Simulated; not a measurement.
Stepwise reaction of `[CH3][Ti]([Cl])([Cl])[Cl]` with water, as a gas-phase model of exchange steps in deposition or etching. ΔE in kJ/mol; ΔG adds harmonic PBE0-D4 terms to CCSD(T)/CBS, at 1 bar.

Isolated molecules relaxed with PBE0-D4/def2-TZVP; ΔE leaves out vibrations. CBS: MP2 limit from def2 TZ/QZ plus the TZ coupled-cluster correction, frozen cores. This one scheme is used for every species. DFT in def2-TZVPP. B3LYP here is the variant with VWN-RPA as its local correlation; programs differ in this. For Ti outer-core shells are correlated without core-valence functions, which leaves a few kJ/mol of doubt a bond. Scalar relativity is left out up to krypton. Each species was taken in one conformer, which may not be the lowest.

| step | reaction | PBE-D4 | B3LYP-D4 | ωB97M-V | CCSD(T)/CBS | ΔG(500 K) |
| --- | --- | --- | --- | --- | --- | --- |
| 1 | `[CH3][Ti]([Cl])([Cl])[Cl]` + H₂O → `[CH3][Ti]([OH])([Cl])[Cl]` + HCl | 21.8 | 19.8 | 17.0 | 24.9 | 8.0 |
| 3 | `[CH3][Ti]([OH])([OH])[Cl]` + H₂O → `[CH3][Ti]([OH])([OH])[OH]` + HCl | 38.9 | 38.0 | 36.7 | 40.8 | 28.0 |

Give the row of step 2, `[CH3][Ti]([OH])([Cl])[Cl]` + H₂O → `[CH3][Ti]([OH])([OH])[Cl]` + HCl. (Best estimate.)

Computed: 
```csv
step,reaction,PBE-D4,B3LYP-D4,ωB97M-V,CCSD(T)/CBS,ΔG(500 K)
2,`[CH3][Ti]([OH])([Cl])[Cl]` + H₂O → `[CH3][Ti]([OH])([OH])[Cl]` + HCl,27.7,26.8,25.1,30.8,24.9
```

By hand: ΔE of the 3 steps together at CCSD(T)/CBS.

(24.9) + (30.8) + (40.8) = 96.5 kJ/mol, or 32.2 kJ/mol a step.

In ΔE each step is higher than the one before. All are uphill at CCSD(T)/CBS. ΔG lies between 8.0 and 28.0 kJ/mol a step. PBE-D4 differs from CCSD(T)/CBS by -3.1 to -1.9 kJ/mol a step. Isolated molecules leave out the surface, adducts and barriers. Largest T1 diagnostic: 0.023.

Wall-clock times of runs on species here (2 to 11 atoms): PBE-D4/def2-TZVPP single point (6 runs), 0.25 to 3.1 s each; B3LYP-D4/def2-TZVPP single point (6 runs), 0.25 to 6.5 s each; PBE0-D4/def2-TZVP relaxation (6 runs), 0.65 to 65 s each; CCSD(T)/def2-TZVPP single point (6 runs), 0.25 s to 6.5 min each. They ran on 2 to 4 threads of various AMD EPYC, Arm Neoverse and Intel Xeon processors (where recorded). Some hosts were shared, so the times are rough. The program was a development build.
